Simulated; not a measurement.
Results of a calculation; reference values are marked as such.
All-electron atom: No53+ in [Kr] 4d10 4f3.

Code: a radial shooting solver on a logarithmic mesh with Libxc functionals. Model: scalar-relativistic Kohn-Sham, PBE, spin-unpolarised, spherical densities, point nucleus.

Energy parts (eV):
| part | energy |
|---|---|
| total | -942428.11 |
| kinetic | 1185350.63 |
| electron-nucleus | -2315992.36 |
| Hartree | 200769.35 |
| exchange-correlation | -12555.74 |

Orbitals (lengths in bohr, moments of r in powers of bohr; <r^-3> diverges for s and p1/2; r(90%) holds 90 % of the orbital's charge):
| orbital | occ. | eigenvalue (eV) | <r^2> | <r^-3> | r(90%) | <r^4> |
|---|---|---|---|---|---|---|
| 1s | 2 | -153102.0 | 0.0001914 | - | 0.0217 | 1.093e-07 |
| 2s | 2 | -31935.20 | 0.002822 | - | 0.0763 | 0.00001416 |
| 2p | 6 | -25873.45 | 0.002705 | 74870 | 0.0770 | 0.00001471 |
| 3s | 2 | -10212.98 | 0.01797 | - | 0.184 | 0.0004866 |
| 3p | 6 | -8562.293 | 0.02017 | 19250 | 0.197 | 0.0006325 |
| 3d | 10 | -7389.867 | 0.01689 | 1916 | 0.186 | 0.0004895 |
| 4s | 2 | -4411.820 | 0.07481 | - | 0.366 | 0.007840 |
| 4p | 6 | -3835.632 | 0.08715 | 6158 | 0.397 | 0.01075 |
| 4d | 10 | -3374.661 | 0.08890 | 599.4 | 0.406 | 0.01159 |
| 4f | 3 | -2966.143 | 0.07477 | 148.9 | 0.382 | 0.008765 |
| 5s | 0 | -2422.035 | 0.2318 | - | 0.632 | 0.07198 |
| 5p | 0 | -2175.634 | 0.2679 | 2539 | 0.681 | 0.09661 |

The highest occupied level is 4f at -2966.1 eV. For comparison, the ionisation energy in NIST's Atomic Spectra Database is 2950 eV (theoretical). In exact Kohn-Sham theory the highest level is minus the ionisation energy, but local and semilocal functionals leave it too shallow, through self-interaction and a potential that decays too fast; potentials with the right tail come closer. Summed over all electrons, <r^2> = 2.134 bohr^2, which gives a Langevin (diamagnetic) susceptibility term of -1.69 x 10^-6 cm^3/mol.

Beside tabulated values, note that spin-unpolarised runs miss the spin-polarisation part of the exchange energy of open shells, and scalar-relativistic runs lack spin-orbit coupling.

Cost: the calculation behind this needed 0.12 s on one thread (processor not recorded).
